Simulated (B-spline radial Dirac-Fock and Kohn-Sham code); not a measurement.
**Scattering functions of Lr⁵⁷⁺**

System: lawrencium as Lr⁵⁷⁺ in the configuration 1s2 2s2 2p6 3s2 3p6 3d10 4s2 4p6 4d10.

The computed values come from a radial finite-basis atomic code: Dirac-Fock orbitals of the configuration average with a finite nucleus. f₀ is the Fourier transform of the spherical electron density, S the Waller-Hartree incoherent function, and s = sin θ/λ.

```csv
s (Å⁻¹),f₀,S
0,46.000,0.000
0.06,45.952,0.039
0.08,45.915,0.070
0.09,45.893,0.088
0.11,45.840,0.132
0.13,45.776,0.184
0.15,45.703,0.244
0.18,45.573,0.351
0.22,45.364,0.520
0.26,45.115,0.722
0.31,44.751,1.015
0.36,44.327,1.353
0.43,43.643,1.891
0.52,42.617,2.684
0.61,41.447,3.566
0.73,39.701,4.843
0.87,37.467,6.416
1.03,34.768,8.243
1.22,31.529,10.366
1.45,27.804,12.801
1.73,23.854,15.554
2.06,20.220,18.544
2.44,17.290,21.657
```

f₀ starts at the number of electrons, 46, and has fallen to half at s ≈ 1.81 Å⁻¹. The sum of ⟨r²⟩ over the electrons is 1.802 bohr².
